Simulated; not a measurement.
# Worked example: the barrier

An elementary step of C$_{3}$H$_{7}$Si, doublet (C₃H₄ (C#CC) + SiH₃ → C₃H₇Si ([CH3][C][CH][SiH3]); bonds formed: C1–Si4). “Start” is the structure reached by relaxing down from the saddle towards the reactants; PBE0-D4/def2-TZVP structures. The saddle:

```
11
angstrom
C 0.2923 -1.2608 0.8095
C 0.9608 -0.6332 0.0162
C 1.6211 0.2355 -0.9319
Si -1.8631 0.2696 0.7121
H -0.0452 -1.9934 1.5060
H 1.2597 1.2629 -0.8265
H 2.7024 0.2394 -0.7720
H 1.4293 -0.0907 -1.9565
H -2.1306 -0.0846 -0.7076
H -1.0524 1.5171 0.7651
H -3.1745 0.5381 1.3854
```

Basis: def2-TZVPP and def2-QZVPP; cores frozen in the correlated methods; orbitals are unrestricted.

Energies in eV:

| quantity | saddle | start |
| --- | --- | --- |
| Hartree–Fock, triple zeta (X = 3) | -11062.34327 | -11062.70195 |
| Hartree–Fock, quadruple zeta (X = 4) | -11062.72888 | -11063.08833 |
| MP2 correlation, X = 3 | -16.32759 | -16.36826 |
| MP2 correlation, X = 4 | -17.38817 | -17.42609 |
| CCSD(T) correlation, X = 3 | -18.57823 | -18.40650 |

Task: Work out the barrier at the basis limit: extrapolate Hartree–Fock as E(X) = E∞ + A exp(−7.88 √X) and the MP2 correlation as E(X) = E∞ + B X^−2.97 (the exponents that Neese and Valeev fitted for def2-TZVPP and QZVPP), then add CCSD(T) − MP2 in triple zeta.

Result: Each step is linear, so take the differences first (saddle − start): Hartree–Fock 0.35868 (X = 3) and 0.35945 (X = 4); MP2 correlation 0.04067 and 0.03792; CCSD(T) correlation -0.17173.
Two points give E∞ = E(4) + w [E(4) − E(3)], with w = 1/(exp(7.88 (2 − √3)) − 1) = 0.1377 for Hartree–Fock and w = 1/((4/3)^2.97 − 1) = 0.7407 for the correlation.
Hartree–Fock: 0.35945 + 0.1377 × 0.00077 = 0.3596 eV.
MP2 correlation: 0.03792 + 0.7407 × (-0.00275) = 0.0359 eV.
CCSD(T) − MP2: -0.17173 − 0.04067 = -0.2124 eV.
Sum: 0.3596 + 0.0359 + (-0.2124) = 0.1831 eV, or 4.22 kcal/mol. Plain CCSD(T) in triple zeta gives 0.1870 eV, so the larger basis shifts the result by -0.0039 eV.

The T1 diagnostic stays at or below 0.028. ⟨S²⟩ of the unrestricted Hartree–Fock references: 0.75 to 0.91 (a pure state has 0.75). The unrestricted reference is spin-contaminated, which hurts MP2 most.

Radical steps of this kind take place in plasma deposition and etching.

Labels in which every atom is bracketed show which atoms are joined, not bond orders.

For scale, one of the runs: CCSD(T)/def2-TZVPP, 233 basis functions, launched by `dft run in.yaml --threads 8 --pin off --events-out ev --progress --plain --max-ram 19148MiB`. The run took 97 s on 8 CPU threads of a Oxide Virtual Turin-like (shared host), with 11 GiB of host memory at its peak.
